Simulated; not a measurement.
The mean radii <r> (bohr) of the occupied orbitals of an atom or ion are listed with their occupations. Calculated with a radial shooting solver on a logarithmic mesh with Libxc functionals: non-relativistic Kohn-Sham, PBE, spin-polarised, spherical densities, point nucleus.

orbital  occ.      <r>
1s up       1  0.01453
1s down     1  0.01453
2s up       1  0.06052
2s down     1  0.06052
2p up       3  0.05096
2p down     3  0.05096
3s up       1   0.1493
3s down     1   0.1493
3p up       3   0.1411
3p down     3   0.1411
3d up       5   0.1217
3d down     5   0.1217
4s up       1   0.3117
4s down     1   0.3117
4p up       3   0.3092
4p down     3   0.3092
4d up       5   0.3015
4d down     5   0.3015
4f up       7   0.2813
4f down     7   0.2813
5s up       1   0.6231
5s down     1   0.6230
5p up       3   0.6425
5p down     3   0.6424
5d up       5   0.6929
5d down     5   0.6926
6s up       1    1.365
6s down     1    1.364
5f up       7   0.8712
5f down     7   0.8685
6p up       3    1.491
6p down     2    1.492

Name the element and its charge. Open shells, if any, are filled with parallel spins first.

Answer. Z = 104, rutherfordium, charge +5: Rf5+ in [Hg] 5f14 6p5. The 1s radius gives Z: for a bare nucleus <r> = 1.5/Z, 0.01442 bohr for Z = 104, and screening makes it slightly larger (0.01453 here). The occupations add up to 99, and the charge is Z minus that.

The calculation behind this took 0.25 s of wall time on one thread (processor not recorded).
